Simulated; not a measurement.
Results of a calculation; reference values are marked as such.
Question: Cf81+, configuration [Ne] 3s2 3p5 (the NIST ground configuration). Code: a radial shooting solver on a logarithmic mesh with Libxc functionals. Model: scalar-relativistic Kohn-Sham, SCAN, spin-polarised, spherical densities, finite nucleus; open shells are filled with parallel spins first (spin-orbit coupling, left out, can overturn this in heavy ions); meta-GGA in the generalised Kohn-Sham scheme; Fermi nuclear charge, rms radius 5.84 fm (estimated from 0.836 A^(1/3) + 0.57 fm). Some entries of the table are withheld. Estimate them.

| orbital | occ. | eigenvalue (hartree) | r(max) (bohr) |
|---|---|---|---|
| 1s up | 1 | -5262.855 | 0.007209 |
| 1s down | 1 | -5262.654 | 0.007209 |
| 2s up | 1 | -1226.918 | 0.04351 |
| 2s down | 1 | -1226.782 | 0.04352 |
| 2p up | 3 | -1046.740 | (1) |
| 2p down | 3 | -1046.530 | (2) |
| 3s up | 1 | -484.5591 | 0.1200 |
| 3s down | 1 | -483.8935 | 0.1200 |
| 3p up | 3 | -432.9742 | 0.1227 |
| 3p down | 2 | -432.3170 | 0.1227 |

Answer: 
(1) 2p up r(max) (bohr): 0.03784
(2) 2p down r(max) (bohr): 0.03785

Time and hardware: the calculation behind this took 0.16 s of wall time on one thread (processor not recorded).
